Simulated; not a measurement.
Problem. Coulomb parameter of the 3d shell of the nickel ion Ni2+ in the model configuration [Ar] 3d6.5 4s1.5, as a second difference U = [E(n + 0.25) + E(n - 0.25) - 2 E(n)] / (0.25)^2 with all orbitals relaxed. "Bare": the charge of the atom changes with n. "Screened": the 4s shell takes up the change at fixed total charge, which measures U(3d,3d) + U(4s,4s) - 2 U(3d,4s). All-electron calculation, scalar-relativistic Kohn-Sham, PBE, spin-unpolarised, spherical densities, finite nucleus; Fermi nuclear charge, rms radius 3.7757 fm. Program: a radial shooting solver on a logarithmic mesh with Libxc functionals. Estimate both.

Solution. U(bare) = 19.282 eV, U(screened by 4s) = 5.173 eV, against the Slater integral F0(3d,3d) = 28.400 eV with frozen orbitals.

Time and hardware: 5 timed runs behind this needed 0.09 s of wall time each, on one thread (processor not recorded).
